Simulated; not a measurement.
Molecular dynamics of BCl$_{2}$FH$_{5}$NO

The input (input.yaml):

```yaml
crystal:
  periodic: [false, false, false]
  atoms:
    - { symbol: B, position_ang: [0.176956, -0.842297, -0.139155] }
    - { symbol: O, position_ang: [1.061565, 0.085457, -0.749675] }
    - { symbol: Cl, position_ang: [-0.763878, -1.866829, -1.362789] }
    - { symbol: Cl, position_ang: [0.997162, -1.887572, 1.15264] }
    - { symbol: H, position_ang: [-0.691938, 1.055815, 0.507157] }
    - { symbol: "N", position_ang: [-0.912486, 0.061218, 0.631642] }
    - { symbol: H, position_ang: [0.793918, 1.641347, -0.523065] }
    - { symbol: F, position_ang: [0.319466, 2.377641, -0.166839] }
    - { symbol: H, position_ang: [1.764213, -0.342421, -1.23351] }
    - { symbol: H, position_ang: [-0.906032, -0.159222, 1.621524] }
    - { symbol: H, position_ang: [-1.838746, -0.123138, 0.262171] }
basis:
  gaussian: { orbitals: def2-SVP }
hamiltonian:
  xc: { name: BHLYP }
md:
  timestep: 0.5
  n_steps: 200
  ensemble: nve
  temperature: 300.0
  initial_velocities: maxwell_boltzmann
  seed: 10864
```

Run as:

```bash
$ dft run input.yaml --threads 2 --pin off --max-ram 3072MiB --backend cpu --events-out ev --progress --plain --runs-dir out
```

It starts at the highest image of a converged band, a first-order saddle point between two minima.

Output, in part (one step line in 7, the closing report, with atoms numbered from 0):

```
md step     0: t =     0.00 fs  T =   300.0 K  F+E_penalty+E_count = -32045.64898424 eV  E_kin = 0.349002 eV  conserved = -32045.29998224 eV  (27 SCF iters)
md step     7: t =     3.50 fs  T =   230.9 K  F+E_penalty+E_count = -32045.56781371 eV  E_kin = 0.268665 eV  conserved = -32045.29914889 eV  (32 SCF iters)
md step    14: t =     7.00 fs  T =   119.5 K  F+E_penalty+E_count = -32045.43703605 eV  E_kin = 0.139006 eV  conserved = -32045.29803005 eV  (25 SCF iters)
md step    21: t =    10.50 fs  T =    90.6 K  F+E_penalty+E_count = -32045.40323512 eV  E_kin = 0.105379 eV  conserved = -32045.29785619 eV  (25 SCF iters)
md step    28: t =    14.00 fs  T =   136.8 K  F+E_penalty+E_count = -32045.45770474 eV  E_kin = 0.159133 eV  conserved = -32045.29857136 eV  (32 SCF iters)
md step    35: t =    17.50 fs  T =   177.7 K  F+E_penalty+E_count = -32045.50583525 eV  E_kin = 0.206746 eV  conserved = -32045.29908940 eV  (32 SCF iters)
md step    42: t =    21.00 fs  T =   172.1 K  F+E_penalty+E_count = -32045.49944128 eV  E_kin = 0.200187 eV  conserved = -32045.29925474 eV  (33 SCF iters)
md step    49: t =    24.50 fs  T =   134.7 K  F+E_penalty+E_count = -32045.45563110 eV  E_kin = 0.156677 eV  conserved = -32045.29895411 eV  (32 SCF iters)
md step    56: t =    28.00 fs  T =   129.2 K  F+E_penalty+E_count = -32045.44905651 eV  E_kin = 0.150251 eV  conserved = -32045.29880542 eV  (32 SCF iters)
md step    63: t =    31.50 fs  T =   123.5 K  F+E_penalty+E_count = -32045.44228001 eV  E_kin = 0.143683 eV  conserved = -32045.29859660 eV  (32 SCF iters)
md step    70: t =    35.00 fs  T =   111.3 K  F+E_penalty+E_count = -32045.42760321 eV  E_kin = 0.129485 eV  conserved = -32045.29811794 eV  (25 SCF iters)
md step    77: t =    38.50 fs  T =   150.4 K  F+E_penalty+E_count = -32045.47323382 eV  E_kin = 0.174970 eV  conserved = -32045.29826412 eV  (33 SCF iters)
md step    84: t =    42.00 fs  T =   176.7 K  F+E_penalty+E_count = -32045.50433780 eV  E_kin = 0.205544 eV  conserved = -32045.29879340 eV  (32 SCF iters)
md step    91: t =    45.50 fs  T =   187.9 K  F+E_penalty+E_count = -32045.51825447 eV  E_kin = 0.218590 eV  conserved = -32045.29966486 eV  (32 SCF iters)
md step    98: t =    49.00 fs  T =   173.0 K  F+E_penalty+E_count = -32045.50079853 eV  E_kin = 0.201268 eV  conserved = -32045.29953060 eV  (32 SCF iters)
md step   105: t =    52.50 fs  T =   128.0 K  F+E_penalty+E_count = -32045.44712737 eV  E_kin = 0.148951 eV  conserved = -32045.29817680 eV  (25 SCF iters)
md step   112: t =    56.00 fs  T =   114.1 K  F+E_penalty+E_count = -32045.43044597 eV  E_kin = 0.132771 eV  conserved = -32045.29767511 eV  (25 SCF iters)
md step   119: t =    59.50 fs  T =   135.1 K  F+E_penalty+E_count = -32045.45551004 eV  E_kin = 0.157127 eV  conserved = -32045.29838281 eV  (32 SCF iters)
md step   126: t =    63.00 fs  T =   164.7 K  F+E_penalty+E_count = -32045.49099437 eV  E_kin = 0.191651 eV  conserved = -32045.29934338 eV  (32 SCF iters)
md step   133: t =    66.50 fs  T =   173.3 K  F+E_penalty+E_count = -32045.50084719 eV  E_kin = 0.201604 eV  conserved = -32045.29924319 eV  (32 SCF iters)
md step   140: t =    70.00 fs  T =   161.3 K  F+E_penalty+E_count = -32045.48651710 eV  E_kin = 0.187666 eV  conserved = -32045.29885145 eV  (32 SCF iters)
md step   147: t =    73.50 fs  T =   150.3 K  F+E_penalty+E_count = -32045.47373113 eV  E_kin = 0.174821 eV  conserved = -32045.29891054 eV  (28 SCF iters)
md step   154: t =    77.00 fs  T =   152.5 K  F+E_penalty+E_count = -32045.47603049 eV  E_kin = 0.177433 eV  conserved = -32045.29859714 eV  (32 SCF iters)
md step   161: t =    80.50 fs  T =   162.0 K  F+E_penalty+E_count = -32045.48659865 eV  E_kin = 0.188423 eV  conserved = -32045.29817545 eV  (32 SCF iters)
md step   168: t =    84.00 fs  T =   156.7 K  F+E_penalty+E_count = -32045.48044165 eV  E_kin = 0.182283 eV  conserved = -32045.29815882 eV  (32 SCF iters)
md step   175: t =    87.50 fs  T =   173.7 K  F+E_penalty+E_count = -32045.50100725 eV  E_kin = 0.202051 eV  conserved = -32045.29895638 eV  (32 SCF iters)
md step   182: t =    91.00 fs  T =   191.2 K  F+E_penalty+E_count = -32045.52202900 eV  E_kin = 0.222473 eV  conserved = -32045.29955604 eV  (32 SCF iters)
md step   189: t =    94.50 fs  T =   181.5 K  F+E_penalty+E_count = -32045.51045362 eV  E_kin = 0.211190 eV  conserved = -32045.29926348 eV  (32 SCF iters)
md step   196: t =    98.00 fs  T =   159.1 K  F+E_penalty+E_count = -32045.48349994 eV  E_kin = 0.185046 eV  conserved = -32045.29845431 eV  (32 SCF iters)
md step   200: t =   100.00 fs  T =   174.2 K  F+E_penalty+E_count = -32045.50186753 eV  E_kin = 0.202705 eV  conserved = -32045.29916263 eV  (28 SCF iters)
Total energy: -32045.50201827 eV, -1177.6504779501 hartree
Atom 0 at     0.171406    -0.819597    -0.134752 Å, force     0.493188    -0.617543     0.253503 eV/Å
Atom 1 at     1.143288     0.075125    -0.634384 Å, force     0.266203    -0.683007    -0.989895 eV/Å
Atom 2 at    -0.776975    -1.807170    -1.417613 Å, force     0.300629     0.509242     0.513350 eV/Å
Atom 3 at     0.992758    -1.951201     1.177117 Å, force    -0.423020     0.105797    -0.440047 eV/Å
Atom 4 at    -0.987660     0.996934     0.419497 Å, force     0.246235     0.206389    -0.163261 eV/Å
Atom 5 at    -0.846721     0.041425     0.738622 Å, force     0.518384    -0.229492     0.753817 eV/Å
Atom 6 at     0.679914     1.666625    -0.666088 Å, force     0.187926    -0.050101     0.136453 eV/Å
Atom 7 at     0.226679     2.406948    -0.311703 Å, force    -0.212366    -0.077425    -0.078533 eV/Å
Atom 8 at     1.786142    -0.424643    -1.175165 Å, force    -0.621888     0.764503     0.604024 eV/Å
Atom 9 at    -0.409791     0.044050     1.674982 Å, force    -0.446308     0.257235    -0.585746 eV/Å
Atom 10 at    -1.734316    -0.427746     0.814941 Å, force    -0.308983    -0.185598    -0.003668 eV/Å
Dipole moment:    -0.401852     0.368664     0.291012 e Å
```

All steps were run. The conserved energy stayed within 0.22 meV per atom of its start (net change 0.074 meV per atom), so the integration is sound. A run of 0.1 ps of so small a system gives no equilibrium averages. The orbitals stay closed-shell, which can raise the energy where a bond breaks towards radicals; this wasn't checked here.

The same pairs are bonded in the first frame and the last. Pairs count as bonded within 1.25 times the sum of covalent radii (0.12 Å more for H–H).

Last frame:

```xyz
11
Properties=species:S:1:pos:R:3
B 0.171 -0.820 -0.135
O 1.143 0.075 -0.634
Cl -0.777 -1.807 -1.418
Cl 0.993 -1.951 1.177
H -0.988 0.997 0.419
N -0.847 0.041 0.739
H 0.680 1.667 -0.666
F 0.227 2.407 -0.312
H 1.786 -0.425 -1.175
H -0.410 0.044 1.675
H -1.734 -0.428 0.815
```

The run took 9.1 min on 2 threads of AMD EPYC 7R13 Processor (Zen 3), with other jobs on the host, peak memory 0.31 GiB.
